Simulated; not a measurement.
Cost and result for the atomization energy of CH3BO3, SMILES `O=CB(O)O` (8 atoms, 7 bonds).

Cartesian coordinates in Å:
```
O 0.5078 1.8605 0.6459
C 0.6293 1.0252 -0.2236
B -0.1396 -0.3758 -0.0692
O -0.0128 -1.3164 -1.0315
O -0.8937 -0.5548 1.0380
H 1.2678 1.2449 -1.1063
H -0.5110 -2.1185 -0.8466
H -0.8479 0.2348 1.5933
```

Total charge 0; spin multiplicity 1. Geometry: relaxed with PBE0-D4/def2-TZVP. It is one conformer, not always the lowest. Program: an electronic-structure code. All runs use 2 threads of an Intel Xeon 6975P-C on a shared host. Times are those of one run each, without the atoms' runs, and a repeat can differ threefold. Electronic energies, without spin–orbit coupling; frozen cores. CCSD(T)/CBS adds CCSD(T) − MP2 in def2-TZVPP to the MP2 limit, and its time is that of the two runs behind it. T1 = 0.015. HSE06 is the plane-wave form, built on full-range PBE exchange.

CCSD(T)/CBS is a level of theory with its own doubt, some kJ/mol a heavy atom from the limit and from the frozen cores, so smaller differences don't rank the functionals.

```
                           level  functions  wall time
          LDA (SPW92)/def2-TZVPP        197     0.75 s
 PBE-D4/def2-TZVPP (with forces)        197      1.5 s
             BHLYP-D4/def2-TZVPP        197      1.6 s
             HSE06-D4/def2-TZVPP        197      1.8 s
                CCSD(T)/def2-SVP         85      2.4 s
               B2PLYP/def2-TZVPP        197      3.1 s
             PBE-QIDH/def2-TZVPP        197      3.3 s
              ωB97X-V/def2-TZVPP        197      3.9 s
               B97M-V/def2-TZVPP        197      4.3 s
ωB97M-V/def2-TZVPP (with forces)        197        5 s
                  MP2/def2-QZVPP        375       13 s
              CCSD(T)/def2-TZVPP        197       31 s
               CCSD(T)/CBS(def2)          –       43 s
```

**Question.** What atomization energy does each give, and how far from CCSD(T)/CBS? (Best estimate.)

**Answer.** Computed: 
```csv
level,atomization (kJ/mol),difference from CCSD(T)/CBS,per bond
LDA (SPW92)/def2-TZVPP,4167.8,620.6,88.7
PBE-D4/def2-TZVPP (with forces),3672.6,125.4,17.9
BHLYP-D4/def2-TZVPP,3375.0,-172.2,-24.6
HSE06-D4/def2-TZVPP,3553.1,5.9,0.8
CCSD(T)/def2-SVP,3375.1,-172.1,-24.6
B2PLYP/def2-TZVPP,3523.1,-24.1,-3.5
PBE-QIDH/def2-TZVPP,3514.6,-32.6,-4.7
ωB97X-V/def2-TZVPP,3545.9,-1.3,-0.2
B97M-V/def2-TZVPP,3548.0,0.8,0.1
ωB97M-V/def2-TZVPP (with forces),3565.8,18.6,2.7
MP2/def2-QZVPP,3640.2,93.0,13.3
CCSD(T)/def2-TZVPP,3447.5,-99.7,-14.3
CCSD(T)/CBS(def2),3547.2,0.0,0.0
```

In def2-TZVPP, CCSD(T) changes the Hartree–Fock value by +964.7 kJ/mol (the triples alone add +69.6 kJ/mol) and MP2 changes it by +1098.3 kJ/mol; breaking electron pairs costs correlation energy, which Hartree–Fock lacks. From r2SCAN to r2SCAN0 (25 % exact exchange), in def2-TZVPP and without D4, the atomization energy moves by −102.4 kJ/mol: exact exchange takes away binding that semilocal exchange gives to molecules. At CCSD(T), def2-SVP lies −172.1 kJ/mol from the extrapolated value and def2-TZVPP −99.8 kJ/mol: correlation converges slowly with the basis, and small sets miss more of it in the bonded molecule than in its fragments.
